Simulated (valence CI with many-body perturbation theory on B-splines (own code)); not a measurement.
**Np XII: what each term of the Hamiltonian does**

Calculated by relativistic CI+MBPT: four valence electrons over a frozen Dirac-Fock core [Xe] 4f14 5d10, radial functions for each j: 8 s, 8 p, 9 d, 9 f, 6 g, 3 h, 2 i, with the one-electron correlation potential Σ1 (screened to all orders), the two-electron term Σ2, the three-electron term Σ3, Breit, model QED; selected single and double excitations, second order for the rest, scaled by the run's own slope (own B-spline code, finite nucleus).

No measured spectrum was set against this ion. As an estimate, levels hold to about 250 cm⁻¹ or 0.2 % of their energy and the worst to 1 %, as in measured heavy ions of charge 2 to 7; those with d or f electrons hold less well. Core correlation moves these levels by up to 22000 cm⁻¹, and in measured spectra 5 to 20 % of such shifts remained as error; rates that hang on mixing are uncertain with them.

Each rung adds one term. CI alone is the Dirac-Coulomb CI over the frozen core; QED comes last and gives the full result, which names the levels. Energies are above (6s^2 6p1/2^2) J=0 on the same rung, in cm⁻¹. A blank means that the level has no clear partner on that rung.

Levels are named by their leading jj configuration (3d3/2^4 stands for four electrons in 3d with j = 3/2), which in mixed levels can hold well under half, so a name can repeat and another be missing. Letters in brackets count levels of one name in rising energy.

```tsv
Level	CI alone	+ Σ1	+ Σ2	+ Σ3	+ Breit	Full
(6s^2 6p1/2 6p3/2) J=1	110400	113138	114615	114835	113550	113615
(6s^2 6p1/2 6p3/2) J=2	116165	118833	118058	118840	117221	117168
(5f5/2 6s^2 6p1/2) J=3	135393	136818	125600	125471	122752	122348
(5f5/2 6s^2 6p1/2) J=2	147359	148985	139104	138394	135930	135625
(5f7/2 6s^2 6p1/2) J=3	149444	151743	140185	140132	137087	136727
(5f7/2 6s^2 6p1/2) J=4	151798	154123	143451	142879	139782	139419
(6s^2 6p3/2^2) J=2	235281	240785	242105	242715	239946	240005
(5f5/2 6s^2 6p3/2) J=3	252133	256355	246837	247170	243161	242805
(5f5/2 6s^2 6p3/2) J=4	258823	263381	253770	253738	249583	249225
(5f5/2 6s^2 6p3/2) J=2	261184	265459	255489	255359	251411	251078
(5f5/2 6s^2 6p3/2) J=1	267032	271357	260547	260240	256256	255897
(5f7/2 6s^2 6p3/2) J=3	266671	271741	261819	261973	257642	257327
(5f5/2^2 6s^2) J=4 [a]			263047	263094	258318	257747
(5f7/2 6s^2 6p3/2) J=5	267014	272164	262839	262394	258071	257769
(6s^2 6p3/2^2) J=0	255734	261356	261040	261550	258820	258891
(5f5/2^2 6s^2) J=4 [b]			267887	267705	262640	262012
(5f5/2^2 6s^2) J=2			272363	272498	267379	266648
(5f5/2 5f7/2 6s^2) J=5	294646	298215	274982	275001	269337	268571
(5f7/2 6s^2 6p3/2) J=2			277169	276703	271961	271515
(5f5/2 5f7/2 6s^2) J=3	300101	303720	280459	280508	274920	274167
(5f5/2 5f7/2 6s^2) J=4	300926	304544	282056	281860	276300	275563
(5f7/2^2 6s^2) J=6	301619	305800	282744	282753	276859	276130
(5f7/2^2 6s^2) J=4	310723	315195	293580	293145	287383	286705
(5f5/2^2 6s^2) J=0	314379	317625	293076	293298	287932	287150
(5f5/2 5f7/2 6s^2) J=2	314537	318209	295454	295059	289653	288938
(5f5/2 5f7/2 6s^2) J=1	317772	321506	297087	297316	291751	290989
(5f5/2 5f7/2 6s^2) J=6	318826	322809	298170	298225	292444	291700
(6s 6p1/2^2 6p3/2) J=2	285365	289564	294526	294785	294208	292892
(5f5/2 6s 6p1/2^2) J=2	308183	311157	303773	303570	301584	299840
(5f7/2^2 6s^2) J=2	324823	329371	306989	306492	300759	300085
(5f5/2 6s 6p1/2^2) J=3	312074	315102	307580	307311	305241	303490
```

Problem. How does the ionisation energy move along the ladder, and which term matters most?

Solution. CI alone 178.38, + Σ1 180.65, + Σ2 180.27, + Σ3 180.25, + Breit 179.99, + QED 180.00 eV. The largest step is Σ1, 2.27 eV. NIST lists 179 ± 2.5 eV (theoretical).

The calculation behind this took 8.6 min on one thread of Intel Xeon at 2.3 GHz. The host was shared, so the time is rough.
